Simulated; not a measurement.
Species: C3+. Configuration: [He] 2s1 (the NIST ground configuration). Calculated with a radial shooting solver on a logarithmic mesh with Libxc functionals: non-relativistic Kohn-Sham, XLYP, spin-polarised, spherical densities, point nucleus; open shells are filled with parallel spins first.

Unscreened Slater integrals over Kohn-Sham orbitals (hartree). They are taken over the spin-up orbitals. Empty in this configuration: 2p.

\begin{tabular}{lr}
integral & value \\ \hline
F0(2s,2s) & 0.71205 \\
F0(2s,1s) & 0.99510 \\
G0(2s,1s) & 0.087392 \\
F0(2s,2p) & 0.73396 \\
G1(2s,2p) & 0.44546 \\
F0(1s,1s) & 3.5050 \\
F0(1s,2p) & 1.0507 \\
G1(1s,2p) & 0.14243 \\
F0(2p,2p) & 0.76707 \\
F2(2p,2p) & 0.36594 \\
\end{tabular}

The calculation behind this took 0.09 s of wall time on one thread (processor not recorded).
